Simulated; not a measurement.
CH$_{6}$ClFSi$_{2}$ (`C[Si](F)([SiH3])Cl`). The species carries charge 0 and has multiplicity 1.

Z-matrix (Å, degrees):
```
C
Si 1 1.850
H 1 1.093 2 110.4
H 1 1.093 2 110.2 3 120.0
H 1 1.092 2 110.5 3 -120.1
F 2 1.601 1 108.3 3 -61.6
Si 2 2.341 1 116.1 3 60.8
Cl 2 2.058 1 108.9 3 -177.4
H 7 1.485 2 109.8 1 -179.7
H 7 1.488 2 110.2 1 -59.0
H 7 1.487 2 108.9 1 60.4
```

**Question.** List the harmonic frequencies (cm⁻¹, unscaled) at PBE0-D4/def2-TZVP. (Estimate.)

**Answer.** The program gave: 94, 110, 132, 156, 196, 239, 249, 412, 499, 505, 553, 728, 785, 791, 869, 901, 934, 936, 1277, 1440, 1441, 2217, 2229, 2239, 3051, 3140, 3144.

**Question.** Is this a minimum?

**Answer.** Yes, all 27 modes are real.

**Question.** Give the ideal-gas thermochemistry at 298.15 K and 1 bar (rigid rotor, harmonic oscillator; point group C1, symmetry number 1).

**Answer.** Zero-point energy 175.1 kJ/mol; H(298) − E = 200.1 kJ/mol; entropy 380.6 J/(mol·K), of which translation 169.4, rotation 118.5, vibration 92.7; G(298) − E = 86.6 kJ/mol. Modes under 100 cm⁻¹ are hindered rotations or soft bends, so the harmonic entropy is rough.

**Question.** And at 400, 500, 600, 800 and 1000 K?

**Answer.** 
```json
{"T (K)": "400", "H − E (kJ/mol)": "214.2", "S (J/mol/K)": "421.2", "G − E (kJ/mol)": "45.7"}
{"T (K)": "500", "H − E (kJ/mol)": "229.9", "S (J/mol/K)": "456.1", "G − E (kJ/mol)": "1.8"}
{"T (K)": "600", "H − E (kJ/mol)": "247.0", "S (J/mol/K)": "487.2", "G − E (kJ/mol)": "-45.4"}
{"T (K)": "800", "H − E (kJ/mol)": "284.3", "S (J/mol/K)": "540.8", "G − E (kJ/mol)": "-148.3"}
{"T (K)": "1000", "H − E (kJ/mol)": "325.0", "S (J/mol/K)": "586.1", "G − E (kJ/mol)": "-261.2"}
```

**Question.** Rotational constants (cm⁻¹)?

**Answer.** 0.08392, 0.05785, 0.04821.

Wall times of runs on this molecule (11 atoms): PBE0-D4/def2-TZVP relaxation, 38 s; PBE0-D4/def2-TZVP vibrational analysis, 3 min. They ran on 4 threads of Intel Xeon Platinum 8375C. The hosts were shared with other jobs. The program was a development build.
